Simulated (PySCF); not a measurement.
# Ions at one geometry of Hg(CO3)

PySCF 2.14.0, RKS PBE0, Hg def2-SVP with ECP60, O def2-SVP, C def2-SVP; non-relativistic Hamiltonian with scalar-relativistic core potentials where named; density fitting; no spin-orbit coupling; singlets restricted, open shells unrestricted. The geometry is relaxed for charge 0, singlet, vacuum:

```xyz
5

Hg    0.4598    0.0000   -0.9138
O     0.8139    0.0000    1.2629
O    -1.4547    0.0000    1.6746
C    -0.3115    0.0000    2.0216
O     0.3479    0.0000    3.1035
```

Energies count from the relaxed state; an electron taken off or put on is at rest in vacuum. Charges and spins are Mulliken's.

| state | energy (eV) | spin squared | charge on Hg1 (e) | spin on Hg1 (e) | dipole about the centre of mass (D) |
| --- | --- | --- | --- | --- | --- |
| charge 0, singlet, vacuum | 0.00 | 0.00 | 0.40 | 0.00 | 5.14 |
| charge -1, doublet, vacuum | -3.38 | 0.76 | -0.15 | 0.12 | 6.52 |

Q: What does the state charge +1, doublet, vacuum give?

A: energy (eV) 9.85, spin squared 0.91, charge on Hg1 (e) 0.97, spin on Hg1 (e) 0.29, dipole about the centre of mass (D) 2.23.

With an electron taken off (doublet) the charges change, summed by element, by Hg +0.57 e, O +0.36 e, C +0.08 e. The vertical ionisation energy is 9.85 eV, against −ε(HOMO) = 7.97 eV of the relaxed state. The level lies 1.9 eV too high, as is usual for semilocal functionals and global hybrids, which keep a self-interaction error.

With an electron put on (doublet) the charges change, summed by element, by Hg -0.55 e, O -0.37 e, C -0.08 e. The vertical electron affinity is 3.38 eV, against −ε(LUMO) = 5.25 eV of the relaxed state. The basis has no diffuse functions, which an added electron needs.

Open shells may have lower solutions than those found.

Cost: 4 timed runs behind this (inputs of 5 atoms) needed 1.8 to 24 s of wall time each, on 2 threads of Arm Neoverse V2. The hosts were shared with other jobs.
